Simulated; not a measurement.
# Nudged elastic band run: BClH6N2S

The input (input.yaml):

```yaml
crystal:
  periodic: [false, false, false]
  atoms:
    - { symbol: B, position_ang: [0.013272, -0.289876, -0.198906] }
    - { symbol: Cl, position_ang: [0.032095, -0.910358, 1.485504] }
    - { symbol: "N", position_ang: [1.237466, -0.164182, -0.870201] }
    - { symbol: H, position_ang: [2.116496, -0.347354, -0.409002] }
    - { symbol: H, position_ang: [1.326669, 0.213822, -1.802692] }
    - { symbol: "N", position_ang: [-1.245081, 0.06021, -0.742631] }
    - { symbol: H, position_ang: [-2.104483, -0.185548, -0.271704] }
    - { symbol: H, position_ang: [-1.368894, 0.33749, -1.706937] }
    - { symbol: S, position_ang: [-0.633855, 2.998937, 1.320158] }
    - { symbol: H, position_ang: [-1.071938, 2.089321, 0.417015] }
    - { symbol: H, position_ang: [-0.320248, 2.016938, 2.190295] }
basis:
  gaussian: { orbitals: def2-SVP }
hamiltonian:
  xc: pbe0
  dispersion: d4
neb:
  order_check: false
  images: 9
  f_tol: 0.03
  max_iterations: 60
  final_atoms:
    - { symbol: B, position_ang: [0.15072845, 0.59331794, -0.54721478] }
    - { symbol: Cl, position_ang: [-1.61702194, 0.24284323, 2.82126609] }
    - { symbol: "N", position_ang: [1.31563905, 0.25087687, -1.25922412] }
    - { symbol: H, position_ang: [1.41900634, -0.6140502, -1.77194938] }
    - { symbol: H, position_ang: [2.10848909, 0.87115899, -1.33302397] }
    - { symbol: "N", position_ang: [-1.05926198, -0.12502017, -0.58436232] }
    - { symbol: H, position_ang: [-1.17022814, -0.95999067, -1.14443238] }
    - { symbol: H, position_ang: [-1.74003725, -0.04967534, 0.16114696] }
    - { symbol: S, position_ang: [0.27914838, 2.11850964, 0.53624458] }
    - { symbol: H, position_ang: [-0.99221935, 2.53065529, 0.34676523] }
    - { symbol: H, position_ang: [-0.71274365, 0.96077443, 2.1856831] }
  initial_path:
    images:
      - { positions_ang: [[0.013272, -0.289876, -0.198906], [0.032095, -0.910358, 1.485504], [1.237466, -0.164182, -0.870201], [2.116496, -0.347354, -0.409002], [1.326669, 0.213822, -1.802692], [-1.245081, 0.06021, -0.742631], [-2.104483, -0.185548, -0.271704], [-1.368894, 0.33749, -1.706937], [-0.633855, 2.998937, 1.320158], [-1.071938, 2.089321, 0.417015], [-0.320248, 2.016938, 2.190295]] }
      - { positions_ang: [[0.00888012, -0.23240769, -0.15835913], [0.03292299, -0.72266976, 1.63103511], [1.25344399, -0.1390019, -0.85573547], [2.04556089, -0.47150647, -0.53638178], [1.41728998, 0.34447884, -1.66177501], [-1.26931227, 0.05051574, -0.74290499], [-2.09315882, -0.30656081, -0.34144168], [-1.41772352, 0.43476224, -1.6413551], [-0.55321339, 2.81348584, 1.19020747], [-1.1634546, 2.17445688, 0.41240838], [-0.27973637, 1.87384708, 2.1152012]] }
      - { positions_ang: [[0.00448824, -0.17493938, -0.11781227], [0.03375099, -0.53498153, 1.77656623], [1.26942197, -0.1138218, -0.84126993], [1.97462578, -0.59565894, -0.66376156], [1.50791097, 0.47513569, -1.52085802], [-1.29354354, 0.04082148, -0.74317899], [-2.08183464, -0.42757363, -0.41117936], [-1.46655304, 0.53203448, -1.5757732], [-0.47257178, 2.62803469, 1.06025693], [-1.25497121, 2.25959277, 0.40780176], [-0.23922473, 1.73075617, 2.0401074]] }
      - { positions_ang: [[9.636e-05, -0.11747107, -0.0772654], [0.03457898, -0.34729329, 1.92209734], [1.28539996, -0.0886417, -0.8268044], [1.90369067, -0.71981141, -0.79114134], [1.59853195, 0.60579253, -1.37994103], [-1.31777481, 0.03112722, -0.74345298], [-2.07051047, -0.54858644, -0.48091704], [-1.51538256, 0.62930672, -1.5101913], [-0.39193017, 2.44258353, 0.9303064], [-1.34648781, 2.34472865, 0.40319515], [-0.1987131, 1.58766525, 1.96501359]] }
      - { positions_ang: [[-0.00429552, -0.06000276, -0.03671853], [0.03540698, -0.15960505, 2.06762846], [1.30137794, -0.0634616, -0.81233886], [1.83275556, -0.84396387, -0.91852112], [1.68915294, 0.73644937, -1.23902404], [-1.34200609, 0.02143296, -0.74372698], [-2.05918629, -0.66959925, -0.55065472], [-1.56421208, 0.72657896, -1.44460939], [-0.31128856, 2.25713238, 0.80035586], [-1.43800442, 2.42986454, 0.39858853], [-0.15820147, 1.44457434, 1.88991979]] }
      - { positions_ang: [[-0.0086874, -0.00253445, 0.00382833], [0.03623497, 0.02808318, 2.21315957], [1.31735593, -0.0382815, -0.79787333], [1.76182045, -0.96811634, -1.04590089], [1.77977392, 0.86710621, -1.09810705], [-1.36623736, 0.0117387, -0.74400097], [-2.04786211, -0.79061206, -0.6203924], [-1.6130416, 0.8238512, -1.37902749], [-0.23064695, 2.07168122, 0.67040533], [-1.52952102, 2.51500042, 0.39398191], [-0.11768984, 1.30148342, 1.81482599]] }
      - { positions_ang: [[0.02319577, 0.11663603, -0.10638029], [-0.29441641, 0.07103519, 2.33478088], [1.31701255, 0.01955017, -0.89014348], [1.69325763, -0.89730311, -1.19111059], [1.84551695, 0.86791677, -1.14509043], [-1.30484228, -0.01561307, -0.71207324], [-1.87233532, -0.82448779, -0.7252004], [-1.63844073, 0.64914589, -1.0709926], [-0.12868789, 2.0810469, 0.64357318], [-1.42206069, 2.5181314, 0.38453858], [-0.2367006, 1.23334162, 1.88899741]] }
      - { positions_ang: [[0.05507894, 0.2358065, -0.21658891], [-0.62506779, 0.1139872, 2.45640218], [1.31666918, 0.07738184, -0.98241364], [1.6246948, -0.82648989, -1.33632029], [1.91125999, 0.86872733, -1.19207381], [-1.24344721, -0.04296485, -0.68014551], [-1.69680852, -0.85836351, -0.83000839], [-1.66383986, 0.47444058, -0.76295771], [-0.02672882, 2.09041259, 0.61674103], [-1.31460035, 2.52126237, 0.37509524], [-0.35571136, 1.16519982, 1.96316883]] }
      - { positions_ang: [[0.08696211, 0.35497698, -0.32679754], [-0.95571918, 0.15693921, 2.57802348], [1.3163258, 0.13521352, -1.0746838], [1.55613198, -0.75567666, -1.48152999], [1.97700302, 0.86953788, -1.2390572], [-1.18205213, -0.07031662, -0.64821778], [-1.52128173, -0.89223923, -0.93481639], [-1.68923899, 0.29973527, -0.45492282], [0.07523025, 2.09977827, 0.58990888], [-1.20714002, 2.52439334, 0.36565191], [-0.47472212, 1.09705802, 2.03734026]] }
      - { positions_ang: [[0.11884528, 0.47414746, -0.43700616], [-1.28637056, 0.19989122, 2.69964479], [1.31598243, 0.19304519, -1.16695396], [1.48756916, -0.68486343, -1.62673968], [2.04274606, 0.87034844, -1.28604058], [-1.12065706, -0.0976684, -0.61629005], [-1.34575494, -0.92611495, -1.03962439], [-1.71463812, 0.12502997, -0.14688793], [0.17718932, 2.10914396, 0.56307673], [-1.09967969, 2.52752432, 0.35620857], [-0.59373288, 1.02891622, 2.11151168]] }
      - { positions_ang: [[0.15072845, 0.59331794, -0.54721478], [-1.61702194, 0.24284323, 2.82126609], [1.31563905, 0.25087687, -1.25922412], [1.41900634, -0.6140502, -1.77194938], [2.10848909, 0.87115899, -1.33302397], [-1.05926198, -0.12502017, -0.58436232], [-1.17022814, -0.95999067, -1.14443238], [-1.74003725, -0.04967534, 0.16114696], [0.27914838, 2.11850964, 0.53624458], [-0.99221935, 2.53065529, 0.34676523], [-0.71274365, 0.96077443, 2.1856831]] }
```

Launched with:

```bash
$ dft run input.yaml --threads 4 --pin off --max-ram 5120MiB --backend cpu --events-out ev --progress --plain --runs-dir out
```

Output, in part (warnings, iteration lines, the closing report on the highest movable image, with atoms numbered from 0):

```
NEB end point (image 0): max|allowed force component| = 1.382e-2 eV/Å (the criterion of neb.relax_end_points is 1.000e-2)
NEB end point (image 10): max|allowed force component| = 2.419e-2 eV/Å (the criterion of neb.relax_end_points is 1.000e-2)
NEB iter   1: max|band force component| = 4.534e1 eV/Å  barrier→ = 9.5015 eV  barrier← = 9.2533 eV  Δτ_max = 0.2000 Å  (296 SCF iters)
NEB iter   2: max|band force component| = 5.671e0 eV/Å  barrier→ = 2.8898 eV  barrier← = 2.6416 eV  Δτ_max = 0.2000 Å  (286 SCF iters)
NEB iter   3: max|band force component| = 2.530e0 eV/Å  barrier→ = 2.0980 eV  barrier← = 1.8497 eV  Δτ_max = 0.2000 Å  (261 SCF iters)
NEB iter   4: max|band force component| = 1.707e0 eV/Å  barrier→ = 1.8201 eV  barrier← = 1.5718 eV  Δτ_max = 0.2000 Å  (261 SCF iters)
NEB iter   5: max|band force component| = 7.753e-1 eV/Å  barrier→ = 1.5552 eV  barrier← = 1.3069 eV  Δτ_max = 0.1999 Å  (261 SCF iters)
NEB iter   6: max|band force component| = 9.119e-1 eV/Å  barrier→ = 1.3808 eV  barrier← = 1.1326 eV  Δτ_max = 0.1018 Å  (261 SCF iters)
NEB iter   7: max|band force component| = 1.905e0 eV/Å  barrier→ = 1.3234 eV  barrier← = 1.0751 eV  Δτ_max = 0.0506 Å  (269 SCF iters)
NEB iter   8: max|band force component| = 5.418e-1 eV/Å  barrier→ = 1.2497 eV  barrier← = 1.0014 eV  Δτ_max = 0.1022 Å  (269 SCF iters)
NEB iter   9: max|band force component| = 6.402e-1 eV/Å  barrier→ = 1.1649 eV  barrier← = 0.9166 eV  Δτ_max = 0.0504 Å  (264 SCF iters)
NEB iter  10: max|band force component| = 5.303e-1 eV/Å  barrier→ = 1.1256 eV  barrier← = 0.8773 eV  CI = image 5  Δτ_max = 0.0505 Å  (268 SCF iters)
NEB iter  11: max|band force component| = 6.385e-1 eV/Å  barrier→ = 1.1505 eV  barrier← = 0.9023 eV  CI = image 5  Δτ_max = 0.1018 Å  (262 SCF iters)
NEB iter  12: max|band force component| = 7.775e-1 eV/Å  barrier→ = 1.1517 eV  barrier← = 0.9035 eV  CI = image 5  Δτ_max = 0.0998 Å  (269 SCF iters)
NEB iter  13: max|band force component| = 9.054e-1 eV/Å  barrier→ = 1.1246 eV  barrier← = 0.8764 eV  CI = image 5  Δτ_max = 0.1985 Å  (269 SCF iters)
NEB iter  14: max|band force component| = 1.074e0 eV/Å  barrier→ = 1.0875 eV  barrier← = 0.8392 eV  CI = image 5  Δτ_max = 0.1998 Å  (263 SCF iters)
NEB iter  15: max|band force component| = 1.646e0 eV/Å  barrier→ = 1.1667 eV  barrier← = 0.9184 eV  CI = image 5  Δτ_max = 0.1003 Å  (262 SCF iters)
NEB iter  16: max|band force component| = 1.598e0 eV/Å  barrier→ = 1.3649 eV  barrier← = 1.1166 eV  CI = image 5  Δτ_max = 0.1013 Å  (263 SCF iters)
NEB iter  17: max|band force component| = 1.200e0 eV/Å  barrier→ = 1.4908 eV  barrier← = 1.2425 eV  CI = image 5  Δτ_max = 0.1017 Å  (262 SCF iters)
NEB iter  18: max|band force component| = 1.069e0 eV/Å  barrier→ = 1.5739 eV  barrier← = 1.3256 eV  CI = image 5  Δτ_max = 0.1984 Å  (257 SCF iters)
NEB iter  19: max|band force component| = 1.094e0 eV/Å  barrier→ = 1.5526 eV  barrier← = 1.3043 eV  CI = image 5  Δτ_max = 0.0998 Å  (262 SCF iters)
NEB iter  20: max|band force component| = 7.512e-1 eV/Å  barrier→ = 1.5257 eV  barrier← = 1.2775 eV  CI = image 5  Δτ_max = 0.1003 Å  (268 SCF iters)
NEB iter  21: max|band force component| = 4.964e-1 eV/Å  barrier→ = 1.4947 eV  barrier← = 1.2464 eV  CI = image 5  Δτ_max = 0.0999 Å  (264 SCF iters)
NEB iter  22: max|band force component| = 4.553e-1 eV/Å  barrier→ = 1.4802 eV  barrier← = 1.2319 eV  CI = image 5  Δτ_max = 0.0998 Å  (266 SCF iters)
NEB iter  23: max|band force component| = 3.608e-1 eV/Å  barrier→ = 1.4775 eV  barrier← = 1.2292 eV  CI = image 5  Δτ_max = 0.1013 Å  (261 SCF iters)
NEB iter  24: max|band force component| = 3.733e-1 eV/Å  barrier→ = 1.4757 eV  barrier← = 1.2274 eV  CI = image 5  Δτ_max = 0.0501 Å  (267 SCF iters)
NEB iter  25: max|band force component| = 2.789e-1 eV/Å  barrier→ = 1.4750 eV  barrier← = 1.2268 eV  CI = image 5  Δτ_max = 0.0503 Å  (265 SCF iters)
NEB iter  26: max|band force component| = 1.951e-1 eV/Å  barrier→ = 1.4748 eV  barrier← = 1.2265 eV  CI = image 5  Δτ_max = 0.0502 Å  (258 SCF iters)
NEB iter  27: max|band force component| = 1.909e-1 eV/Å  barrier→ = 1.4747 eV  barrier← = 1.2264 eV  CI = image 5  Δτ_max = 0.0501 Å  (263 SCF iters)
NEB iter  28: max|band force component| = 2.554e-1 eV/Å  barrier→ = 1.4747 eV  barrier← = 1.2264 eV  CI = image 5  Δτ_max = 0.0250 Å  (254 SCF iters)
NEB iter  29: max|band force component| = 1.788e-1 eV/Å  barrier→ = 1.4747 eV  barrier← = 1.2264 eV  CI = image 5  Δτ_max = 0.0251 Å  (253 SCF iters)
NEB iter  30: max|band force component| = 1.269e-1 eV/Å  barrier→ = 1.4746 eV  barrier← = 1.2264 eV  CI = image 5  Δτ_max = 0.0126 Å  (262 SCF iters)
NEB iter  31: max|band force component| = 8.437e-2 eV/Å  barrier→ = 1.4746 eV  barrier← = 1.2264 eV  CI = image 5  Δτ_max = 0.0251 Å  (237 SCF iters)
NEB iter  32: max|band force component| = 7.273e-2 eV/Å  barrier→ = 1.4746 eV  barrier← = 1.2264 eV  CI = image 5  Δτ_max = 0.0254 Å  (255 SCF iters)
NEB iter  33: max|band force component| = 1.150e-1 eV/Å  barrier→ = 1.4746 eV  barrier← = 1.2264 eV  CI = image 5  Δτ_max = 0.0127 Å  (236 SCF iters)
NEB iter  34: max|band force component| = 3.972e-2 eV/Å  barrier→ = 1.4746 eV  barrier← = 1.2264 eV  CI = image 5  Δτ_max = 0.0250 Å  (228 SCF iters)
NEB iter  35: max|band force component| = 5.026e-2 eV/Å  barrier→ = 1.4746 eV  barrier← = 1.2264 eV  CI = image 5  Δτ_max = 0.0126 Å  (250 SCF iters)
NEB iter  36: max|band force component| = 2.684e-2 eV/Å  barrier→ = 1.4746 eV  barrier← = 1.2264 eV  CI = image 5  Δτ_max = 0.0000 Å  (462 SCF iters)
Total energy: -27092.25433118 eV, -995.6219828812 hartree
Atom 0 at    -0.087275     0.432514    -0.222159 Å, force     0.000385     0.000820    -0.000292 eV/Å
Atom 1 at    -0.144245    -0.427837     1.906361 Å, force     0.000079    -0.000599     0.000331 eV/Å
Atom 2 at     1.136607     0.226443    -0.906709 Å, force    -0.000018    -0.000323     0.000287 eV/Å
Atom 3 at     1.337677    -0.712873    -1.230042 Å, force     0.000061     0.000160    -0.000134 eV/Å
Atom 4 at     1.976984     0.722700    -0.643788 Å, force    -0.000162    -0.000011    -0.000135 eV/Å
Atom 5 at    -1.363488     0.053358    -0.725654 Å, force     0.000175     0.000557     0.000348 eV/Å
Atom 6 at    -2.054397    -0.351825    -0.110082 Å, force    -0.000230    -0.000220    -0.000091 eV/Å
Atom 7 at    -1.429866    -0.264386    -1.683586 Å, force    -0.000104    -0.000313    -0.000157 eV/Å
Atom 8 at     0.012163     2.321467     0.672711 Å, force    -0.000083    -0.000958     0.000151 eV/Å
Atom 9 at    -1.318797     2.531288     0.602766 Å, force     0.000022     0.000084    -0.000084 eV/Å
Atom 10 at    -0.083863     1.288551     1.751080 Å, force    -0.000124     0.000801    -0.000225 eV/Å
Dipole moment:    -0.076639     0.184527    -0.487635 e Å
```

It converged. The profile has 3 maxima (images 2, 5, 7) with wells between them (images 4, 6): this band takes more than one step, which may be the mechanism or a detour left from its start path. Neighbouring images differ by up to 1.5 eV, so the band resolves the path poorly. A vibrational analysis at the climbing image gives one clearly imaginary mode, 592i cm⁻¹: a first-order saddle point. The orbitals stay closed-shell, which can raise the energy where a bond breaks towards radicals; this wasn't checked here.

Final band (atoms are numbered from 1 in the order of the input):

| image | path coordinate (Å) | energy (eV) | B1–Cl2 (Å) | S9–H11 (Å) | B1–S9 (Å) |
| --- | --- | --- | --- | --- | --- |
| 0 | 0.00 | 0.00 | 1.80 | 1.35 | 3.68 |
| 1 | 1.99 | 0.05 | 1.80 | 1.35 | 3.80 |
| 2 | 3.98 | 0.43 | 1.82 | 1.35 | 3.82 |
| 3 | 5.97 | 0.06 | 1.80 | 1.35 | 3.96 |
| 4 | 7.96 | 0.02 | 1.80 | 1.35 | 3.51 |
| 5 | 9.95 | 1.47 | 2.30 | 1.50 | 2.09 |
| 6 | 11.28 | 0.33 | 3.33 | 2.19 | 1.87 |
| 7 | 12.61 | 0.57 | 3.57 | 2.22 | 1.87 |
| 8 | 13.94 | 0.57 | 3.55 | 2.39 | 1.87 |
| 9 | 15.27 | 0.28 | 3.62 | 2.28 | 1.87 |
| 10 | 16.60 | 0.25 | 3.82 | 2.25 | 1.88 |

The run took 8.5 min on 4 threads of Arm Neoverse V1 (shared host), peak memory 0.26 GiB.
